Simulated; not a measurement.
Two members of one family (Series GeH2X2), computed with an electronic-structure code in the gas phase. The two geometries come from different levels. Binding counts from free atoms in the multiplicity of their measured ground term, without zero-point energy. The structures are stationary points that may keep the symmetry of their start.

First: GeMe2H2 (singlet, charge 0, PBE-D4/def2-SVP geometry).

Cartesian coordinates in Å:
```
Ge 0.656 -0.404 -0.063
C 0.051 0.966 -1.343
H 0.786 1.085 -2.165
H -0.068 1.943 -0.834
H -0.924 0.677 -1.784
C -0.649 -0.597 1.400
H -0.315 -1.368 2.123
H -1.637 -0.899 0.999
H -0.766 0.363 1.941
H 2.041 0.002 0.521
H 0.824 -1.767 -0.796
```

```tsv
level	HOMO (eV)	LUMO (eV)	gap (eV)	binding per atom (eV)
PBE-D4/def2-TZVP	-7.26	0.29	7.55	3.55
r2SCAN-D4/def2-TZVP	-7.53	0.95	8.48	3.54
B3LYP-D4/def2-TZVP	-8.27	0.74	9.01	3.53
PBE0-D4/def2-SVP	-8.49	1.58	10.07	3.55
BHLYP-D4/def2-TZVP	-9.63	1.66	11.29	3.48
```

Second: Ge(CF3)2H2 (singlet, charge 0, r2SCAN-D4/def2-SVP geometry).

```xyz
11

Ge   -0.3700    0.5648   -0.5612
C    -1.1156   -1.1777    0.0486
F    -2.3694   -1.3577   -0.4131
F    -1.1638   -1.2472    1.3909
F    -0.3737   -2.2120   -0.3844
C     1.3850    0.7676    0.3579
F     2.2089   -0.2572    0.0751
F     1.2382    0.8134    1.6932
F     2.0029    1.9026   -0.0210
H    -1.2983    1.6915   -0.1162
H    -0.1444    0.5119   -2.0699
```

Question: What does the change do? Estimate second minus first.

Answer: 
```
              level  Δ HOMO (eV)  Δ LUMO (eV)  Δ gap (eV)  Δ binding per atom (eV)
   PBE-D4/def2-TZVP        -0.77        -1.04       -0.27                     0.44
r2SCAN-D4/def2-TZVP        -0.87        -1.45       -0.58                     0.31
 B3LYP-D4/def2-TZVP        -1.15        -0.96        0.19                     0.23
   PBE0-D4/def2-SVP        -1.00        -1.37       -0.37                     0.36
 BHLYP-D4/def2-TZVP        -1.57        -0.82        0.74                     0.07
```

Run times: 22 timed runs behind this (inputs of 11 atoms) needed 2.1 to 35 s of wall time each (median 6.3 s), on 4 threads of Arm Neoverse V2 or Intel Xeon at 2.5 GHz. For example: PBE0-D4/def2-SVP single point (3 runs), 2.1 to 6.5 s each; B3LYP-D4/def2-TZVP single point (2 runs), 3.5 to 5.5 s each; PBE0-D4/def2-TZVP single point (2 runs), 4.8 to 6 s each; PBE-D4/def2-TZVP single point (6 runs), 2.4 to 13 s each; r2SCAN-D4/def2-SVP relaxation, 9 s; r2SCAN-D4/def2-TZVP single point (5 runs), 4.1 to 35 s each. This isn't a like-for-like benchmark. The hosts were shared, so the times are rough. The program was a development build.
